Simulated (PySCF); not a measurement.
C₂H, charge +1, singlet, at a GFN2-xTB geometry (a state made from the parent by changing its charge); WB97X/STO-3G (PySCF).

Here is a job for PySCF.
```python
from pyscf import gto, scf, dft

mol = gto.Mole()
mol.atom = '''
    C    -0.000000   -0.000000   -0.717861
    C     0.000000    0.000000    0.455716
    H     0.000000    0.000000    1.572867
'''
mol.basis = 'sto-3g'
mol.charge = 1
mol.spin = 0
mol.verbose = 4
mol.build()

mf = dft.RKS(mol)
mf.xc = 'wb97x'
mf.grids.atom_grid = (99, 590)
mf.grids.prune = None
mf.kernel()
```

### Question
What does PySCF print? Leave out banner, timings and long lists.

### Answer

```
PySCF version 2.14.0

[INPUT] verbose = 4
[INPUT] num. atoms = 3
[INPUT] num. electrons = 12
[INPUT] charge = 1
[INPUT] spin (= nelec alpha-beta = 2S) = 0
[INPUT] symmetry False subgroup None
[INPUT] Mole.unit = angstrom
[INPUT] Symbol           X                Y                Z      unit          X                Y                Z       unit  Magmom
[INPUT]  1 C      0.000000000000   0.000000000000  -0.717861000000 AA    0.000000000000   0.000000000000  -1.356560685506 Bohr   0.0
[INPUT]  2 C      0.000000000000   0.000000000000   0.455716000000 AA    0.000000000000   0.000000000000   0.861178430582 Bohr   0.0
[INPUT]  3 H      0.000000000000   0.000000000000   1.572867000000 AA    0.000000000000   0.000000000000   2.972287860366 Bohr   0.0

nuclear repulsion = 20.4609053141931
number of shells = 7
number of NR pGTOs = 33
number of NR cGTOs = 11
basis = sto-3g
ecp = {}

******** <class 'pyscf.dft.rks.RKS'> ********
method = RKS
initial guess = minao
damping factor = 0
level_shift factor = 0
DIIS = <class 'pyscf.scf.diis.CDIIS'>
diis_start_cycle = 1
diis_space = 8
diis_damp = 0
SCF conv_tol = 1e-09
SCF conv_tol_grad = None
SCF max_cycles = 50
direct_scf = True
direct_scf_tol = 1e-13
XC library pyscf.dft.libxc version 7.1.2
    S. Lehtola, C. Steigemann, M. J. T. Oliveira, and M. A. L. Marques,  SoftwareX 7, 1–5 (2018)
XC functionals = wb97x
    J.-D. Chai and M. Head-Gordon,  J. Chem. Phys. 128, 084106 (2008)
radial grids:
    Treutler-Ahlrichs [JCP 102, 346 (1995); DOI:10.1063/1.469408] (M4) radial grids

becke partition: Becke, JCP 88, 2547 (1988); DOI:10.1063/1.454033
pruning grids: None
grids dens level: 3
symmetrized grids: False
atomic radii adjust function: <function treutler_atomic_radii_adjust>
User specified grid scheme (99, 590)
small_rho_cutoff = 0
Set gradient conv threshold to 3.16228e-05
Initial guess from minao.
tot grids = 175232
init E= -75.807932605422
  HOMO = -0.262254784235668  LUMO = -0.243929818540872  gap/eV = 0.49865
cycle= 1 E= -75.0889962487456  delta_E= 0.719  |g|= 0.314  |ddm|= 2.69
  HOMO = -0.8023284224969  LUMO = -0.589433823918598  gap/eV = 5.79316
cycle= 2 E= -75.0798094896881  delta_E= 0.00919  |g|= 0.41  |ddm|= 0.695
  HOMO = -0.787140760284717  LUMO = -0.531665877832298  gap/eV = 6.95183
cycle= 3 E= -75.1294418327872  delta_E= -0.0496  |g|= 0.042  |ddm|= 0.428
  HOMO = -0.773688209628893  LUMO = -0.515412189444385  gap/eV = 7.02805
cycle= 4 E= -75.1315532038264  delta_E= -0.00211  |g|= 0.0124  |ddm|= 0.126
  HOMO = -0.774410542371932  LUMO = -0.510797979588551  gap/eV = 7.17326
cycle= 5 E= -75.1318598284376  delta_E= -0.000307  |g|= 0.00263  |ddm|= 0.0576
  HOMO = -0.773863767198749  LUMO = -0.508527621664777  gap/eV = 7.22016
cycle= 6 E= -75.1318730461362  delta_E= -1.32e-05  |g|= 0.000389  |ddm|= 0.0131
  HOMO = -0.773927975847372  LUMO = -0.508611759266372  gap/eV = 7.21962
cycle= 7 E= -75.1318731189  delta_E= -7.28e-08  |g|= 3.57e-05  |ddm|= 0.000749
  HOMO = -0.773931447146818  LUMO = -0.508611059908373  gap/eV = 7.21974
cycle= 8 E= -75.1318731196411  delta_E= -7.41e-10  |g|= 4.06e-06  |ddm|= 8.01e-05
  HOMO = -0.773932541959296  LUMO = -0.508612147714531  gap/eV = 7.21974
Extra cycle  E= -75.1318731196652  delta_E= -2.41e-11  |g|= 1.98e-06  |ddm|= 1.07e-05
converged SCF energy = -75.1318731196652
```
